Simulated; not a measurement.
Program: an electronic-structure code.

Input:

```yaml
crystal:
  periodic: [false, false, false]
  atoms:
    - { symbol: Li, position_ang: [-0.116725, 0.158105, -1.143218] }
    - { symbol: As, position_ang: [0.111816, -0.138866, 1.020157] }
    - { symbol: H, position_ang: [-1.243494, 0.047988, 0.084305] }
    - { symbol: H, position_ang: [0.558973, 1.102169, 0.12907] }
    - { symbol: H, position_ang: [0.464656, -1.204771, -0.101675] }
total_charge: 1
magnetization:
  spin_polarized: true
basis:
  gaussian: { orbitals: def2-SVP }
hamiltonian:
  xc: pbe
md:
  timestep: 0.5
  n_steps: 25
  ensemble: nvt_langevin
  initial_velocities: maxwell_boltzmann
  seed: 341078
  friction: 0.01
```

Run as:

```bash
$ dft run input.yaml --threads 1 --pin off --max-ram 2048MiB --backend cpu --events-out ev --progress --plain --runs-dir out
```

Q: What happens when this is run?

A: The input was rejected before any iteration.

```
Error: invalid value for `md.temperature`: is required — the nvt_* ensembles, npt_langevin and the maxwell_boltzmann velocity draw need a target temperature in K
```

Time and hardware: the PBE/def2-SVP dynamics run behind this (5 atoms in its input) lasted 0.04 s of wall time on one thread of Intel Xeon Platinum 8259CL (Skylake/Cascade Lake). The host was shared with other jobs. The program was a development build.
